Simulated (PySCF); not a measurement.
Sg(86+): ionisation energy

Sg(86+) [Ar] 3d2 [3d3/2^2, M_J = 2] → Sg(87+) [Ar] 3d1 [3d3/2^1, M_J = 3/2], as a difference of total energies. All numbers are calculated (PySCF 2.14, the two-component X2C-1e Hamiltonian, in an uncontracted even-tempered set (14 s from 38 bohr⁻², ratio 2.8; 13 p from 50 bohr⁻², ratio 2.8; 8 d from 50 bohr⁻², ratio 2.8; 3 f from 150 bohr⁻², ratio 3)). Correlated levels: [Ne] frozen; the 58 highest virtual spinors dropped. "Screened" scales the spin-orbit matrix elements by Boettger's factors to mimic the two-electron term; Breit and QED terms are absent.

| method | ionisation energy (eV) |
| --- | --- |
| GHF (spin-free) | 12551.3 |
| GMP2 (spin-free) | 12551.0 |
| GHF (screened spin-orbit) | 12785.0 |
| GMP2 (screened spin-orbit) | 12785.0 |

Breit and QED terms and the two-electron picture change are absent.

The spin-free rows relax to the high-spin LS determinant and lack the spin-orbit shift.

The labels give the starting determinants; with spin-orbit coupling the two ends relaxed to ⟨J²⟩ = 6.00, ⟨L²⟩ = 10.24, ⟨S²⟩ = 1.78 and ⟨J²⟩ = 3.75, ⟨L²⟩ = 6.33, ⟨S²⟩ = 1.08.

For comparison: 12780 ± 240 eV (theoretical estimate listed by NIST; NIST Atomic Spectra Database, ionization energies).
